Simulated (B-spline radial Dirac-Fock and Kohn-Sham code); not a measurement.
Energy-loss ionisation edge N7 (4f7/2) of Fl

System: neutral flerovium, 1s2 2s2 2p6 3s2 3p6 3d10 4s2 4p6 4d10 4f14 5s2 5p6 5d10 5f14 6s2 6p6 6d10 7s2 7p2 (predicted ground configuration). The computed values come from an atomic code on a B-spline grid: the first Born approximation with generalised oscillator strengths from a Dirac-Hartree-Slater potential (longitudinal and transverse terms; continuum final states only, so no white lines or fine structure). The edge is taken at 1092.4 eV (orbital energy of the model).

Edge shape dσ/dE in barn per eV:

```tsv
E − edge (eV)	60 kV, 10 mrad	100 kV, 50 mrad	120 kV, 100 mrad
1	0.104	0.365	0.392
3	0.134	0.478	0.517
6	0.166	0.652	0.749
10	0.200	0.969	1.26
15	0.232	1.37	1.94
20	0.265	1.57	2.24
30	0.509	2.41	3.08
40	1.56	6.01	6.61
50	4.87	17.5	17.9
65	16.5	58.5	58.2
80	20.0	72.0	71.6
100	15.9	58.5	58.5
125	12.3	46.5	46.8
150	10.2	39.9	40.4
200	7.91	32.5	33.3
250	6.43	27.8	28.8
300	5.34	24.3	25.4
```

For the first setting the maximum lies 80 eV above the edge, a delayed edge: the centrifugal barrier keeps slow electrons of high angular momentum away from the core. The intensity 300 eV above the edge is 27 % of the maximum.
